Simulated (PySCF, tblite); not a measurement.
C₆H₇F₃P (charge +1).
SMILES: `FC(F)(F)C1C=C[PH2+]C=C1`

Jobs on this species (17 atoms, 84 electrons) with PySCF (density fitting) and tblite. Hardware of each: one thread of an Intel Xeon 6975P-C (shared host). Other jobs ran on the host; a repeat could differ by tens of per cent or more.

Question: Rank these jobs by wall time, shortest first.
A. CAM-B3LYP/def2-SVPD, IEF-PCM cyclohexane; 6 singlets by full TDDFT, polarisability; 269 basis functions
C. PBE0/pcSseg-1, IEF-PCM cyclohexane; shieldings, ring-centre shieldings, charges and field gradients; 212 basis functions
D. PBE0-D3(BJ)/def2-SVP, grid level 1; geometry optimisation from a GFN2-xTB start shaken at random; 179 basis functions

Answer: C (36 s), A (62 s), D (4.4 min).

All jobs:

```
                      level and settings                                                                                                   work  basis functions  SCF cycles  wall time
                       mPW1PW91/pcSseg-1                                                                     shieldings, ring-centre shieldings              212          14       28 s
                           PBE0/pcSseg-1                                        shieldings, ring-centre shieldings, charges and field gradients              212          14       31 s
         PBE0/pcSseg-1, IEF-PCM methanol                                                                     shieldings, ring-centre shieldings              212          14       33 s
      PBE0/pcSseg-1, IEF-PCM cyclohexane                                        shieldings, ring-centre shieldings, charges and field gradients              212          14       36 s
CAM-B3LYP/def2-SVPD, IEF-PCM cyclohexane                                                               6 singlets by full TDDFT, polarisability              269          13       62 s
                     CAM-B3LYP/def2-SVPD  10 singlets by full TDDFT, 4 Tamm–Dancoff triplets, polarisability, dynamic polarisability, ΔSCF ions              269          13    3.5 min
      PBE0-D3(BJ)/def2-SVP, grid level 1                                           geometry optimisation from a GFN2-xTB start shaken at random              179         152    4.4 min
```
